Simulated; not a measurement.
The structure below was handed to an optimiser as a first guess. [germylsilane]+ (intended: bonds 3 Ge–H, 1 Ge–Si, 3 H–Si), flat 2D drawing taken as the geometry.

```xyz
8

Si    -1.1694     0.0001     0.0000
Ge     1.1592     0.0001     0.0000
H     -2.6328     0.0001     0.0000
H     -1.1694     1.4624     0.0000
H     -1.1694    -1.4635     0.0000
H      2.6634     0.0001     0.0000
H      1.1592    -1.5011     0.0000
H      1.1592     1.5018     0.0000
```
Charge +1, spin multiplicity 2.

Question: Where does a relaxation with PBE/def2-TZVP, unrestricted take it?

Answer: After 39 energy evaluations the energy has fallen by 87.3 kcal/mol and it ends as separated H3Si + GeH3 (closest contact H5···H7 14.9 Å, total charge +1). Against the intended bonding: No longer counted as bonds: Si1–Ge2 (2.33 → 16.37 Å). The end point (C2v): no bound minimum reached, the pieces drift apart (imaginary modes left, in cm⁻¹: 19i, 13i, 12i; the symmetry of the start may hold them in an orientation that does not bind).

Final geometry:
```xyz
8

Si    -8.1843    -0.0023     0.0000
Ge     8.1843     0.0023     0.0000
H     -9.6638    -0.0015     0.0000
H     -7.4414     1.2778     0.0000
H     -7.4429    -1.2833     0.0000
H      9.7129    -0.0043     0.0000
H      7.4118    -1.3174     0.0000
H      7.4233     1.3288     0.0000
```

Another start of this set ends 14.8 kcal/mol lower at this level (the intended structure, bonds 3 Ge–H, 1 Ge–Si, 3 H–Si; C3v). At the end point <S²> = 0.75. The energy keeps falling as the pieces part, as for two like charges, whereas an ion and a neutral radical would attract at long range. This is the delocalisation error of PBE, which spreads the charge over both pieces and puts the separated pair too low, so the gap to the intended structure is not a dissociation energy. Distances between the pieces and their soft modes are only loosely converged. Bonds are judged by distance (1.2 times the sum of covalent radii, 1.32 for bridging hydrogen, 1.5 where pieces are held stiffly; atoms across a flat four-ring of two O, N, S or halogen bridges, and doubly bridged s-block atoms, are not joined).
